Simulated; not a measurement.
Reaction (formal exchange of groups at the Si–C bond): `C[SiH]1CO1` + `CO[C](=N)[SnH3]` → `[SnH3][SiH]1CO1` + `COC(C)=N`

Gas-phase electronic energies from the program, PBE0-D4/def2-TZVP geometries. CBS: MP2 limit from def2 TZ/QZ plus the TZ coupled-cluster correction, frozen cores. DFT in def2-TZVPP. Elements past krypton have def2 core potentials. For Sn outer-core shells are correlated without core-valence functions, which leaves a few kJ/mol of doubt a bond. One conformer a species, not always the lowest.

`C[SiH]1CO1`:

Cartesian coordinates in Å:
```
C -1.068 1.150 -0.120
Si -0.061 -0.248 0.557
C 1.143 -1.180 -0.410
O 1.594 -0.112 0.507
H -2.099 0.836 -0.301
H -0.640 1.508 -1.058
H -1.092 1.982 0.589
H -0.621 -0.824 1.803
H 1.495 -2.166 -0.112
H 1.348 -0.948 -1.454
```

`CO[C](=N)[SnH3]`:

```xyz
12

C    -1.344    0.835   -1.317
O    -0.100    0.649   -0.662
C    -0.034   -0.314    0.288
N    -0.950   -1.087    0.681
Sn    1.936   -0.438    1.162
H    -1.190    1.640   -2.032
H    -1.651   -0.070   -1.850
H    -2.126    1.123   -0.608
H    -1.842   -0.946    0.205
H     1.919   -1.673    2.330
H     3.064   -0.784   -0.070
H     2.318    1.064    1.873
```

`[SnH3][SiH]1CO1`:

Cartesian coordinates in Å:
```
Sn 0.562 -1.708 -0.654
Si 0.423 0.772 -0.066
C -0.917 1.439 0.961
O -0.997 1.549 -0.494
H 0.822 -1.924 -2.326
H 1.852 -2.443 0.189
H -0.897 -2.468 -0.210
H 1.657 1.580 -0.245
H -0.818 2.403 1.458
H -1.687 0.800 1.389
```

`COC(C)=N`:

```xyz
12

C     0.642    1.811    0.252
O    -0.317    0.778    0.411
C     0.000   -0.407   -0.131
C    -1.093   -1.399    0.110
N     1.095   -0.571   -0.743
H     0.221    2.685    0.748
H     1.592    1.530    0.710
H     0.818    2.016   -0.805
H    -1.253   -1.524    1.184
H    -0.849   -2.364   -0.331
H    -2.029   -1.034   -0.317
H     1.172   -1.521   -1.088
```

```tsv
level	ΔE (kJ/mol)
r2SCAN-D4	-38.3
MP2/def2-TZVPP	-30.1
SCS-MP2/def2-QZVPP	-31.7
CCSD/CBS(def2)	-37.5
```

Task: What does CCSD(T)/CBS give? (Estimate.)

Result: the program gave: -35.5 kJ/mol. The listed levels differ from it by -2.8, 5.4, 3.8, -2.0 kJ/mol.

Largest T1 diagnostic among the species: 0.015.

From PBE to PBE0 (25 % exact exchange), in def2-TZVPP and without D4, ΔE moves by −3.4 kJ/mol. In def2-TZVPP, CCSD(T) changes the Hartree–Fock value by +10.0 kJ/mol (the triples alone add +2.0 kJ/mol) and MP2 changes it by +12.3 kJ/mol.

CCSD(T)/CBS has its own doubt, a few kJ/mol and more with outer-core shells, so smaller differences from it don't rank the levels.

Wall times of runs on species here (10 to 12 atoms): PBE0-D4/def2-TZVPP single point (4 runs), 2.1 to 7 s each; r2SCAN-D4/def2-TZVPP single point (4 runs), 3 to 8.5 s each; MP2/def2-QZVPP single point (4 runs), 13 to 56 s each; PBE0-D4/def2-TZVP relaxation (4 runs), 23 s to 3.1 min each; CCSD(T)/def2-TZVPP single point (4 runs), 81 s to 9.5 min each; PBE0-D4/def2-TZVP vibrational analysis (2 runs), 97 s to 2.3 min each. They ran on 2 to 4 threads of various AMD EPYC, Arm Neoverse and Intel Xeon processors. The hosts were shared, so the times are rough. The program was a development build.
